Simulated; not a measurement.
Results of a calculation; reference values are marked as such.
Species: Md3+. Configuration: [Rn] 5f10 7p2 (not the ground configuration). Code: a radial shooting solver on a logarithmic mesh with Libxc functionals. Model: Dirac Kohn-Sham, AM05, spin-unpolarised, spherical densities, point nucleus; open shells are shared between the two j in proportion to 2j + 1.

X-ray form factor f0, the Fourier transform of the density (f0(0) = 98):

sin(theta)/lambda (1/angstrom)  f0 (electrons)
0.05                                    96.833
0.1                                     93.819
0.15                                    89.874
0.2                                     85.594
0.25                                    81.180
0.3                                     76.735
0.4                                     68.302
0.5                                     61.130
0.6                                     55.280
0.8                                     46.359
1                                       39.742
1.25                                    33.426
1.5                                     28.394
2                                       20.775

The calculation behind this took 0.2 s of wall time on one thread (processor not recorded).
